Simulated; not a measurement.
Harmonic frequencies (cm⁻¹) at PBE0-D4/def2-TZVP from the program: 85, 135, 145, 229, 264, 279, 296, 374, 383, 414, 461, 509, 515, 768, 812, 821, 888, 913, 931, 941, 955, 1573, 1578, 2202, 2212, 2220, 3602, 3616, 3705, 3714.

Each molecule was computed in one conformer, which needn't be the lowest.

Question: Which molecule is it?
A. `C[SiH2]C#N`
B. `FC(F)(F)O[SiH2]OC(F)(F)F`
C. `N[Si](N)(F)[SiH3]`
D. `CC[SiH2]Br`

Answer: C.

Wall times of runs on species here: PBE0-D4/def2-TZVP vibrational analysis (4 runs), 89 s to 2.5 min each. They ran on 2 to 4 threads of various AMD EPYC and Intel Xeon processors, plus one NVIDIA H100 GPU for one of the runs. Shared hosts and GPUs; development build.
